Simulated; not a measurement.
Reaction (formal exchange of groups at the Si–Si bond): `[AlH2][SiH]([SiH3])[SiH3]` + `ClC(Br)Br` → `[SiH3]C(Br)Br` + `[AlH2][SiH]([SiH3])Cl`

Isolated molecules relaxed with PBE0-D4/def2-TZVP; ΔE leaves out vibrations. CCSD(T)/CBS is the MP2 limit (def2-TZVPP, def2-QZVPP) plus CCSD(T) − MP2 in def2-TZVPP, frozen cores. Functionals use def2-TZVPP. For Br outer-core shells are correlated without core-valence functions, which leaves a few kJ/mol of doubt a bond. Scalar relativity is left out up to krypton.

CCSD(T)/CBS gives -150.5 kJ/mol.

**Question.** Another level gave -175.7 kJ/mol. Which?
A. HF/def2-TZVPP
B. PBE0-D4/def2-TZVPP
C. CCSD/def2-TZVPP
D. r2SCAN/def2-TZVPP

**Answer.** A. HF/def2-TZVPP -175.7, PBE0-D4 -135.7, r2SCAN -140.9, CCSD/def2-TZVPP -152.3 kJ/mol.

Largest T1 diagnostic among the species: 0.014.

From PBE to PBE0 (25 % exact exchange), in def2-TZVPP and without D4, ΔE moves by −10.3 kJ/mol. In def2-TZVPP, CCSD(T) changes the Hartree–Fock value by +28.7 kJ/mol (the triples alone add +5.2 kJ/mol) and MP2 changes it by +22.8 kJ/mol.

CCSD(T)/CBS has its own doubt, a few kJ/mol and more with outer-core shells, so smaller differences from it don't rank the levels.

Wall times of runs on species here (5 to 13 atoms): PBE0-D4/def2-TZVPP single point (4 runs), 2.6 to 6.5 s each; CCSD(T)/def2-TZVPP single point (4 runs), 25 s to 8.1 min each. They ran on 2 to 4 threads of Arm Neoverse V1 or Arm Neoverse V2. The hosts were shared, so the times are rough. The program was a development build.
